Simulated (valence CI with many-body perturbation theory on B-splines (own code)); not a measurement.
**Lr⁸⁸⁺: electric-dipole lines**

Computed by configuration interaction combined with many-body perturbation theory (CI+MBPT): five valence electrons over a frozen Dirac-Fock core [Ne], radial functions for each j: 9 s, 9 p, 8 d, 6 f, 3 g, 1 h, with the one-electron correlation potential Σ1, the two-electron term Σ2, the three-electron term Σ3, Breit, model QED; selected CI, second order for the rest (own B-spline code, finite nucleus).

No measured spectrum was set against this ion. As an estimate, large intervals hold to a few tenths of a per cent, small ones and those within an open d or f shell to about a per cent. Among the levels kept, up to 620 cm⁻¹ of a level comes from second order outside the variational space, and about a tenth of that is noise between levels of different J, which matters for small intervals.

Lines 51 to 100 of 224 in falling wavelength, among levels below 225.80 Ry, chosen from the strongest by gf and those to the six lowest levels. Wavelengths and rates use the calculated energies. Electric multipoles are in the length gauge, E1 and E2 with the static RPA response of the core. Weak lines are less certain than strong ones. Lines between different terms over intervals too small for the method are left out, as are lines whose strength nearly cancels. The highest levels of a list are the least certain.

Levels are named by their leading jj configuration (3d3/2^4 stands for four electrons in 3d with j = 3/2), which in mixed levels can hold well under half, so a name can repeat and another be missing. Letters in brackets count levels of one name in rising energy.

| λ vac (Å) | Upper | Lower | A (s⁻¹) | S (a.u.) with core polarisation | S without |
| --- | --- | --- | --- | --- | --- |
| 36.93 | (3s 3p1/2^2 3p3/2 3d3/2) J=3/2 [b] | (3s^2 3p1/2 3p3/2 3d3/2) J=3/2 [b] | 4.83e+10 | 4.80e-03 | 4.85e-03 |
| 36.66 | (3s 3p1/2^2 3p3/2 3d3/2) J=3/2 [b] | (3s^2 3p1/2 3p3/2 3d3/2) J=1/2 [b] | 4.59e+10 | 4.47e-03 | 4.52e-03 |
| 36.66 | (3s^2 3p1/2 3d3/2^2) J=5/2 | (3s^2 3p1/2 3p3/2 3d3/2) J=3/2 [b] | 1.38e+10 | 2.02e-03 | 2.04e-03 |
| 36.52 | (3s 3p1/2^2 3d3/2^2) J=5/2 | (3s^2 3p1/2 3d3/2^2) J=5/2 | 4.29e+10 | 6.19e-03 | 6.26e-03 |
| 36.42 | (3s^2 3p1/2 3d3/2 3d5/2) J=9/2 | (3s^2 3p1/2 3p3/2 3d5/2) J=7/2 [b] | 6.46e+09 | 1.54e-03 | 1.55e-03 |
| 36.26 | (3s 3p1/2^2 3d3/2^2) J=5/2 | (3s 3p1/2^2 3p3/2 3d3/2) J=3/2 [b] | 5.26e+10 | 7.43e-03 | 7.51e-03 |
| 36.20 | (3s^2 3p1/2 3p3/2 3d3/2) J=3/2 [b] | (3s^2 3p1/2 3p3/2^2) J=5/2 | 8.40e+10 | 7.86e-03 | 7.95e-03 |
| 36.18 | (3s 3p1/2^2 3p3/2 3d5/2) J=7/2 [a] | (3s^2 3p1/2 3p3/2 3d5/2) J=7/2 [a] | 1.24e+10 | 2.33e-03 | 2.35e-03 |
| 36.16 | (3s^2 3p1/2 3d3/2 3d5/2) J=3/2 [a] | (3s^2 3p1/2 3p3/2 3d5/2) J=5/2 [b] | 1.25e+10 | 1.17e-03 | 1.18e-03 |
| 36.06 | (3s 3p1/2^2 3p3/2 3d5/2) J=7/2 [b] | (3s^2 3p1/2 3p3/2 3d5/2) J=9/2 | 9.18e+10 | 1.70e-02 | 1.72e-02 |
| 35.76 | (3s^2 3p1/2 3p3/2 3d3/2) J=5/2 [a] | (3s^2 3p1/2 3p3/2^2) J=3/2 | 1.72e+09 | 2.34e-04 | 2.37e-04 |
| 35.72 | (3s 3p1/2^2 3p3/2 3d3/2) J=3/2 [b] | (3s^2 3p1/2 3p3/2 3d3/2) J=5/2 [a] | 5.59e+10 | 5.03e-03 | 5.08e-03 |
| 35.67 | (3s^2 3p1/2 3p3/2 3d3/2) J=1/2 [a] | (3s^2 3p1/2 3p3/2^2) J=3/2 | 3.89e+08 | 1.74e-05 | 1.76e-05 |
| 35.64 | (3s^2 3p1/2 3p3/2 3d3/2) J=7/2 | (3s^2 3p1/2 3p3/2^2) J=5/2 | 6.31e+09 | 1.13e-03 | 1.14e-03 |
| 35.47 | (3s^2 3p1/2 3d3/2^2) J=5/2 | (3s^2 3p1/2 3p3/2 3d3/2) J=5/2 [a] | 9.77e+09 | 1.29e-03 | 1.30e-03 |
| 35.29 | (3s 3p1/2^2 3p3/2 3d3/2) J=3/2 [a] | (3s 3p1/2^2 3p3/2^2) J=5/2 | 4.15e+10 | 3.60e-03 | 3.63e-03 |
| 35.03 | (3s^2 3p1/2^2 3d3/2) J=3/2 | (3s^2 3p1/2^2 3p3/2) J=3/2 | 2.83e+10 | 2.41e-03 | 2.43e-03 |
| 35.03 | (3s^2 3p1/2 3d3/2 3d5/2) J=5/2 [a] | (3s^2 3p1/2 3p3/2 3d5/2) J=3/2 [a] | 1.49e+10 | 1.90e-03 | 1.92e-03 |
| 34.86 | (3s^2 3p1/2 3p3/2 3d3/2) J=1/2 [b] | (3s^2 3p1/2 3p3/2^2) J=3/2 | 1.46e+10 | 6.11e-04 | 6.17e-04 |
| 34.86 | (3s 3p1/2^2 3d3/2^2) J=1/2 | (3s 3p1/2^2 3p3/2 3d3/2) J=1/2 [b] | 7.89e+10 | 3.30e-03 | 3.34e-03 |
| 34.82 | (3s 3p1/2^2 3p3/2 3d3/2) J=1/2 [b] | (3s^2 3p1/2 3p3/2 3d3/2) J=3/2 [b] | 1.44e+11 | 6.01e-03 | 6.08e-03 |
| 34.62 | (3s^2 3p1/2 3p3/2 3d3/2) J=3/2 [b] | (3s^2 3p1/2 3p3/2^2) J=3/2 | 7.18e+08 | 5.88e-05 | 6.00e-05 |
| 34.58 | (3s 3p1/2^2 3p3/2 3d3/2) J=3/2 [b] | (3s^2 3p1/2 3p3/2 3d3/2) J=3/2 [a] | 1.61e+10 | 1.31e-03 | 1.33e-03 |
| 34.52 | (3s^2 3p1/2 3d3/2^2) J=1/2 | (3s^2 3p1/2 3p3/2 3d3/2) J=1/2 [c] | 4.37e+10 | 1.77e-03 | 1.79e-03 |
| 34.47 | (3s 3p1/2^2 3p3/2 3d5/2) J=3/2 [b] | (3s^2 3p1/2 3p3/2 3d5/2) J=5/2 [a] | 2.28e+10 | 1.84e-03 | 1.86e-03 |
| 34.30 | (3s 3p1/2^2 3p3/2 3d5/2) J=7/2 [b] | (3s^2 3p1/2 3p3/2 3d5/2) J=7/2 [a] | 4.11e+10 | 6.54e-03 | 6.62e-03 |
| 34.15 | (3s 3p1/2^2 3d3/2^2) J=3/2 | (3s 3p1/2^2 3p3/2 3d3/2) J=3/2 [a] | 3.46e+10 | 2.72e-03 | 2.75e-03 |
| 34.06 | (3s 3p1/2^2 3d3/2^2) J=5/2 | (3s 3p1/2^2 3p3/2 3d3/2) J=7/2 | 2.14e+10 | 2.50e-03 | 2.52e-03 |
| 33.92 | (3s^2 3p1/2 3d3/2 3d5/2) J=3/2 [a] | (3s^2 3p1/2 3p3/2 3d5/2) J=5/2 [a] | 1.42e+10 | 1.09e-03 | 1.10e-03 |
| 33.83 | (3s 3p1/2^2 3p3/2 3d3/2) J=7/2 | (3s 3p1/2^2 3p3/2^2) J=5/2 | 1.52e+10 | 2.32e-03 | 2.35e-03 |
| 33.08 | (3s 3p1/2^2 3p3/2 3d3/2) J=5/2 [b] | (3s^2 3p1/2 3p3/2 3d3/2) J=7/2 | 3.94e+10 | 4.22e-03 | 4.28e-03 |
| 32.98 | (3s 3p1/2^2 3d3/2^2) J=1/2 | (3s 3p1/2^2 3p3/2 3d3/2) J=3/2 [b] | 3.24e+10 | 1.15e-03 | 1.16e-03 |
| 32.83 | (3s^2 3p1/2 3d3/2 3d5/2) J=7/2 [a] | (3s^2 3p1/2 3p3/2 3d5/2) J=7/2 [a] | 9.41e+09 | 1.32e-03 | 1.33e-03 |
| 32.75 | (3s^2 3p1/2 3d3/2 3d5/2) J=9/2 | (3s^2 3p1/2 3p3/2 3d5/2) J=9/2 | 3.33e+10 | 5.78e-03 | 5.83e-03 |
| 32.49 | (3s 3p1/2^2 3d3/2^2) J=5/2 | (3s 3p1/2^2 3p3/2 3d3/2) J=5/2 [a] | 1.64e+10 | 1.67e-03 | 1.68e-03 |
| 31.66 | (3s 3p1/2^2 3p3/2 3d3/2) J=5/2 [b] | (3s^2 3p1/2 3p3/2 3d3/2) J=5/2 [a] | 1.53e+10 | 1.43e-03 | 1.45e-03 |
| 31.63 | (3s^2 3p1/2 3d3/2^2) J=3/2 | (3s^2 3p1/2 3p3/2 3d3/2) J=5/2 [b] | 2.57e+10 | 1.60e-03 | 1.62e-03 |
| 31.08 | (3s^2 3p1/2 3p3/2 3d3/2) J=1/2 [c] | (3s^2 3p1/2 3p3/2^2) J=1/2 | 8.96e+09 | 2.66e-04 | 2.70e-04 |
| 31.00 | (3s^2 3p1/2 3p3/2 3d3/2) J=5/2 [b] | (3s^2 3p1/2 3p3/2^2) J=5/2 | 8.32e+09 | 7.34e-04 | 7.42e-04 |
| 30.51 | (3s^2 3p1/2 3p3/2 3d3/2) J=3/2 [c] | (3s^2 3p1/2 3p3/2^2) J=1/2 | 3.64e+09 | 2.04e-04 | 2.06e-04 |
| 30.45 | (3s^2 3p1/2 3d3/2 3d5/2) J=5/2 [c] | (3s^2 3p1/2 3p3/2 3d5/2) J=7/2 [b] | 1.44e+10 | 1.21e-03 | 1.22e-03 |
| 29.83 | (3s^2 3p1/2 3p3/2 3d3/2) J=5/2 [b] | (3s^2 3p1/2 3p3/2^2) J=3/2 | 1.82e+09 | 1.43e-04 | 1.44e-04 |
| 28.77 | (3s^2 3p1/2 3p3/2 3d3/2) J=3/2 [c] | (3s^2 3p1/2 3p3/2^2) J=5/2 | 1.79e+10 | 8.41e-04 | 8.53e-04 |
| 28.24 | (3s^2 3p1/2 3p3/2 3d3/2) J=1/2 [c] | (3s^2 3p1/2 3p3/2^2) J=3/2 | 1.96e+10 | 4.35e-04 | 4.39e-04 |
| 27.76 | (3s^2 3p1/2 3p3/2 3d3/2) J=3/2 [c] | (3s^2 3p1/2 3p3/2^2) J=3/2 | 2.19e+09 | 9.26e-05 | 9.43e-05 |
| 27.75 | (3s^2 3p1/2 3d3/2 3d5/2) J=7/2 [b] | (3s^2 3p1/2 3p3/2 3d5/2) J=9/2 | 1.24e+10 | 1.05e-03 | 1.06e-03 |
| 19.92 | (3s 3p1/2^2 3p3/2 3d5/2) J=3/2 [a] | (3s^2 3p1/2 3p3/2 3d3/2) J=3/2 [c] | 1.04e+11 | 1.63e-03 | 1.64e-03 |
| 19.68 | (3s 3p1/2^2 3p3/2 3d5/2) J=3/2 [a] | (3s^2 3p1/2 3p3/2 3d3/2) J=1/2 [c] | 5.77e+10 | 8.69e-04 | 8.75e-04 |
| 19.18 | (3s 3p1/2^2 3p3/2 3d5/2) J=7/2 [a] | (3s^2 3p1/2 3p3/2 3d3/2) J=5/2 [b] | 6.55e+10 | 1.82e-03 | 1.84e-03 |
| 18.74 | (3s^2 3p1/2 3d3/2 3d5/2) J=5/2 [b] | (3s^2 3p1/2 3p3/2 3d3/2) J=3/2 [c] | 6.27e+10 | 1.22e-03 | 1.23e-03 |

Time and hardware: the run behind this took 2.4 min on one thread of Intel Xeon 6975P-C (Granite Rapids). The host was shared with other jobs, which can slow a run.
